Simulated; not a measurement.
One change: `FC(F)(F)[SiH2]Cl` becomes `F[SiH](Cl)C(F)(F)F`.

PBE0-D4/def2-TZVP geometries, multiplicity 1.

```tsv
property	`FC(F)(F)[SiH2]Cl`
size of the dipole moment (ωB97M-V/def2-TZVPP) / D	1.91
LUMO energy (PBE/def2-TZVPP) / eV	-1.30
HOMO energy (PBE/def2-TZVPP) / eV	-7.87
HOMO energy (PBE0/def2-TZVPP) / eV	-9.37
LUMO energy (B3LYP/def2-TZVPP) / eV	-0.62
HOMO–LUMO gap (B3LYP/def2-TZVPP) / eV	8.53
```

(1) Give the same properties after the change, and the shifts. (An estimate is asked.)

## Answers

(1) The program gave:
```tsv
property	`F[SiH](Cl)C(F)(F)F`	shift
size of the dipole moment (ωB97M-V/def2-TZVPP) / D	1.63	-0.28
LUMO energy (PBE/def2-TZVPP) / eV	-1.21	0.09
HOMO energy (PBE/def2-TZVPP) / eV	-8.05	-0.18
HOMO energy (PBE0/def2-TZVPP) / eV	-9.60	-0.23
LUMO energy (B3LYP/def2-TZVPP) / eV	-0.53	0.09
HOMO–LUMO gap (B3LYP/def2-TZVPP) / eV	8.85	0.32
```

With PBE0 the HOMO falls by 0.23 eV and the LUMO rises by 0.09 eV, so the gap widens by about 0.32 eV. PBE moves the HOMO by -0.18 eV and ωB97M-V by -0.23 eV. Dipoles are sizes alone; their direction can turn.

B3LYP here is the variant with VWN-RPA as its local correlation; programs differ in this.

Positive LUMOs are unbound, so they and the gaps depend on the basis.

Wall times of runs on species here (8 atoms): PBE0-D4/def2-TZVPP single point (2 runs), 4.1 to 4.9 s each; PBE0-D4/def2-TZVP vibrational analysis (2 runs), 2.7 to 3.5 min each. They ran on 4 threads of Arm Neoverse N1 (where recorded). Some hosts were shared with other jobs. The program was a development build.
